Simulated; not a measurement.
A first, cheap relaxation of CH₇GeNSi, SMILES `[GeH3][SiH]1CN1`.

```yaml
crystal:
  periodic: [false, false, false]
  atoms:
    - {symbol: Ge, position_ang: [-1.055200, 1.521400, -0.311200]}
    - {symbol: Si, position_ang: [0.300800, -0.232400, -0.698800]}
    - {symbol: C, position_ang: [1.170800, -0.828000, 0.761500]}
    - {symbol: N, position_ang: [0.038600, -1.507900, 0.570500]}
    - {symbol: H, position_ang: [-0.903000, 2.613900, -1.458900]}
    - {symbol: H, position_ang: [-0.771400, 2.213800, 1.051600]}
    - {symbol: H, position_ang: [-2.547200, 1.078000, -0.321700]}
    - {symbol: H, position_ang: [0.402100, -0.879400, -2.014000]}
    - {symbol: H, position_ang: [1.170600, -0.141400, 1.700100]}
    - {symbol: H, position_ang: [2.101500, -1.456400, 0.598900]}
    - {symbol: H, position_ang: [0.157800, -2.438700, 0.142600]}
basis:
  gaussian: {orbitals: def2-SVP}
hamiltonian: {xc: pbe, dispersion: d4}
relax: {f_tol: 0.03, max_steps: 200}
```

```sh
$ dft run in.yaml --threads 4 --pin off --events-out ev --progress --plain --max-ram 10444MiB
```

Shortened log:

```
Functional definition: PBE
mean field -67007.37093885 eV, -2462.4754627753 hartree, gradient 3.8e-5 eV, S^2 0.000000; 0 other end points of the search recorded, 0 dependent functions left out
relax step   1: F+E_penalty+E_count = -67007.61066773 eV  Δ(F+E_penalty+E_count) = +0.000e0 eV  max|allowed force component| = 5.510e0 eV/Å  Δτ_max = 0.0000 Å  (28 SCF iters, accepted)
mean field -67007.98182476 eV, -2462.4979124186 hartree, gradient 1.0e-5 eV, S^2 0.000000; 0 other end points of the search recorded, 0 dependent functions left out
relax step   2: F+E_penalty+E_count = -67008.21524760 eV  Δ(F+E_penalty+E_count) = -6.046e-1 eV  max|allowed force component| = 2.376e0 eV/Å  Δτ_max = 0.1920 Å  (29 SCF iters, accepted)
mean field -67008.11104310 eV, -2462.5026611048 hartree, gradient 8.4e-6 eV, S^2 0.000000; 0 other end points of the search recorded, 0 dependent functions left out
relax step   3: F+E_penalty+E_count = -67008.34164035 eV  Δ(F+E_penalty+E_count) = -1.264e-1 eV  max|allowed force component| = 4.744e-1 eV/Å  Δτ_max = 0.1292 Å  (29 SCF iters, accepted)
mean field -67008.12538498 eV, -2462.5031881593 hartree, gradient 2.5e-5 eV, S^2 0.000000; 0 other end points of the search recorded, 0 dependent functions left out
relax step   4: F+E_penalty+E_count = -67008.35396697 eV  Δ(F+E_penalty+E_count) = -1.233e-2 eV  max|allowed force component| = 3.888e-1 eV/Å  Δτ_max = 0.1475 Å  (28 SCF iters, accepted)
mean field -67008.14443260 eV, -2462.5038881465 hartree, gradient 2.0e-5 eV, S^2 0.000000; 0 other end points of the search recorded, 0 dependent functions left out
relax step   5: F+E_penalty+E_count = -67008.37385273 eV  Δ(F+E_penalty+E_count) = -1.989e-2 eV  max|allowed force component| = 2.777e-1 eV/Å  Δτ_max = 0.0789 Å  (29 SCF iters, accepted)
mean field -67008.13090114 eV, -2462.5033908743 hartree, gradient 2.4e-5 eV, S^2 0.000000; 0 other end points of the search recorded, 0 dependent functions left out
relax step   6: F+E_penalty+E_count = -67008.36070574 eV  Δ(F+E_penalty+E_count) = +1.315e-2 eV  max|allowed force component| = 3.730e-1 eV/Å  Δτ_max = 0.1608 Å  (28 SCF iters, rejected (line search))
mean field -67008.14949744 eV, -2462.5040742760 hartree, gradient 2.0e-5 eV, S^2 0.000000; 0 other end points of the search recorded, 0 dependent functions left out
relax step   7: F+E_penalty+E_count = -67008.37917061 eV  Δ(F+E_penalty+E_count) = -5.318e-3 eV  max|allowed force component| = 1.589e-1 eV/Å  Δτ_max = 0.0803 Å  (29 SCF iters, accepted)
mean field -67008.14484665 eV, -2462.5039033625 hartree, gradient 2.2e-5 eV, S^2 0.000000; 0 other end points of the search recorded, 0 dependent functions left out
relax step   8: F+E_penalty+E_count = -67008.37574420 eV  Δ(F+E_penalty+E_count) = +3.426e-3 eV  max|allowed force component| = 2.115e-1 eV/Å  Δτ_max = 0.1000 Å  (29 SCF iters, rejected (line search))
mean field -67008.15340015 eV, -2462.5042176979 hartree, gradient 2.0e-5 eV, S^2 0.000000; 0 other end points of the search recorded, 0 dependent functions left out
relax step   9: F+E_penalty+E_count = -67008.38318119 eV  Δ(F+E_penalty+E_count) = -4.011e-3 eV  max|allowed force component| = 3.780e-2 eV/Å  Δτ_max = 0.0419 Å  (30 SCF iters, accepted)
mean field -67008.15479148 eV, -2462.5042688283 hartree, gradient 2.0e-5 eV, S^2 0.000000; 0 other end points of the search recorded, 0 dependent functions left out
relax step  10: F+E_penalty+E_count = -67008.38436542 eV  Δ(F+E_penalty+E_count) = -1.184e-3 eV  max|allowed force component| = 4.017e-2 eV/Å  Δτ_max = 0.0500 Å  (29 SCF iters, accepted)
mean field -67008.15571792 eV, -2462.5043028742 hartree, gradient 2.0e-5 eV, S^2 0.000000; 0 other end points of the search recorded, 0 dependent functions left out
relax step  11: F+E_penalty+E_count = -67008.38497579 eV  Δ(F+E_penalty+E_count) = -6.104e-4 eV  max|allowed force component| = 3.695e-2 eV/Å  Δτ_max = 0.0724 Å  (29 SCF iters, accepted)
mean field -67008.15573207 eV, -2462.5043033943 hartree, gradient 2.0e-5 eV, S^2 0.000000; 0 other end points of the search recorded, 0 dependent functions left out
relax step  12: F+E_penalty+E_count = -67008.38496561 eV  Δ(F+E_penalty+E_count) = +1.018e-5 eV  max|allowed force component| = 6.310e-2 eV/Å  Δτ_max = 0.0574 Å  (29 SCF iters, rejected (line search))
mean field -67008.15606527 eV, -2462.5043156390 hartree, gradient 2.0e-5 eV, S^2 0.000000; 0 other end points of the search recorded, 0 dependent functions left out
relax step  13: F+E_penalty+E_count = -67008.38539844 eV  Δ(F+E_penalty+E_count) = -4.227e-4 eV  max|allowed force component| = 2.225e-2 eV/Å  Δτ_max = 0.0278 Å  (30 SCF iters, accepted)
mean field -67008.15615092 eV, -2462.5043187867 hartree, gradient 2.0e-5 eV, S^2 0.000000; 0 other end points of the search recorded, 0 dependent functions left out
relax step  14: F+E_penalty+E_count = -67008.38554349 eV  Δ(F+E_penalty+E_count) = -1.450e-4 eV  max|allowed force component| = 1.805e-2 eV/Å  Δτ_max = 0.0304 Å  (30 SCF iters, accepted)
mean field -67008.15615092 eV, -2462.5043187867 hartree, gradient 2.6e-5 eV, S^2 0.000000; 1 other end points of the search recorded, 0 dependent functions left out
Total energy: -67008.38558371 eV, -2462.5127502862 hartree
Atom 0 at    -1.218257     1.604609    -0.376679 Å, force    -0.000627     0.006967     0.000030 eV/Å
Atom 1 at     0.194539    -0.290082    -0.600875 Å, force     0.005037    -0.009527     0.006532 eV/Å
Atom 2 at     1.374638    -0.898201     0.721237 Å, force    -0.002310     0.001366    -0.003270 eV/Å
Atom 3 at     0.013166    -1.483391     0.704240 Å, force     0.005853     0.001326    -0.003543 eV/Å
Atom 4 at    -0.771347     2.747031    -1.330184 Å, force    -0.013519    -0.011536     0.015817 eV/Å
Atom 5 at    -1.145091     2.111737     1.086811 Å, force    -0.001779    -0.003354    -0.018052 eV/Å
Atom 6 at    -2.692292     1.240701    -0.705090 Å, force     0.017733     0.010595     0.000642 eV/Å
Atom 7 at     0.499073    -0.779260    -1.990838 Å, force    -0.002264     0.001635     0.005608 eV/Å
Atom 8 at     1.618367    -0.299231     1.619903 Å, force    -0.003916    -0.000900    -0.005896 eV/Å
Atom 9 at     2.227585    -1.519871     0.377673 Å, force    -0.004723     0.002587     0.001433 eV/Å
Atom 10 at    -0.034980    -2.491143     0.514402 Å, force     0.000516     0.000840     0.000700 eV/Å
Dipole moment:     0.114152    -0.120002    -0.163954 e Å
```

Run time 19 s (4 threads of an Arm Neoverse V1 on a shared host); peak host memory 0.17 GiB.
